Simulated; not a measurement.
Ideal-gas functions of `BC1SC1=C=O` at 800 K and 1 bar, from a frequency run at PBE0-D4/def2-TZVP.

Molar mass 97.94 g/mol, point group C1 (symmetry number 1), electronic degeneracy 1, moments of inertia 70.774, 251.093, 282.307 u Å². Harmonic wavenumbers (cm⁻¹, unscaled): 70, 146, 254, 409, 488, 554, 575, 681, 714, 811, 937, 949, 965, 1002, 1189, 1244, 1517, 2262, 2577, 2675, 3182.

Use S(trans) = R[1.5 ln M + 2.5 ln T − 1.1517]; rotational temperatures θ = 24.2544 K / I; S(rot) = R[ln(√π/σ · √(T³/θAθBθC)) + 1.5]; for each mode x = 1.438777 ν̃/T, S = R[x/(eˣ − 1) − ln(1 − e⁻ˣ)] and H = RT x/(eˣ − 1); 1 cm⁻¹ = 0.0119627 kJ/mol; R = 8.31446 J/(mol·K).

**Question.** By hand: the entropy, in J/(mol·K).

**Answer.** Translation 186.5. Rotation: θ = 0.3427, 0.0966, 0.0859 K, giving 125.0. Vibration, mode by mode: 25.55, 19.46, 14.90, 11.05, 9.66, 8.68, 8.40, 7.13, 6.78, 5.88, 4.89, 4.81, 4.70, 4.46, 3.42, 3.16, 2.15, 0.73, 0.46, 0.40, 0.18, in all 146.9. Electronic 0.0. Sum 458.4 J/(mol·K).

**Question.** By hand: H − E and G − E in kJ/mol, counted from the electronic energy.

**Answer.** Zero-point energy ½ × 23201 × 0.0119627 = 138.8; thermal vibration 59.3; translation, rotation and pV give 4 RT = 26.6. H − E = 224.7 kJ/mol, and G − E = 224.7 − 800 × 458.4/1000 = -142.0 kJ/mol.

Vibration gives 32 % of the entropy, 45.0 J/(mol·K) of it from the modes under 150 cm⁻¹: soft modes count most, and the harmonic formula is weakest for them. The sum counts one conformer and one mirror image; others add a mixing term.

Wall-clock times of runs on this molecule (9 atoms): PBE0-D4/def2-TZVP relaxation, 47 s; PBE0-D4/def2-TZVP vibrational analysis, 2.4 min. They ran on 4 threads (processor not recorded). The program was a development build.
